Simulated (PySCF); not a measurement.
Constitutional and geometric isomers with formula C3H8S. All species are isolated molecules in the gas phase. One relaxed conformer stands for each flexible species; it need not be the lowest. Strings in code marks are SMILES.

The vertical ionisation energy (Delta-SCF) from two functionals at the same geometries (r2SCAN-D4/def2-TZVP), both in PySCF: PBE-D3(BJ)/def2-TZVP and r2SCAN-D4/def2-TZVP. Delta-SCF ions had no search for a lower state. 

```
species                                               PBE-D3(BJ)/def2-TZVP (eV)  r2SCAN-D4/def2-TZVP (eV)
----------------------------------------------------  -------------------------  ------------------------
`CC(C)S` (C–C–S–H torsion 63°)                                             8.92                      8.95
`CCCS` (C–C–C–S torsion -177°, C–C–S–H torsion -62°)                       8.94                      8.99
`CCSC` (C–C–S–C torsion 67°)                                               8.35                      8.37
```

Over these rows, drawn at random from the members with no instability flagged (it was tested for open shells, ions and some series alone), PBE minus r2SCAN-D4: mean -0.03 eV, from -0.04 eV to -0.02 eV.
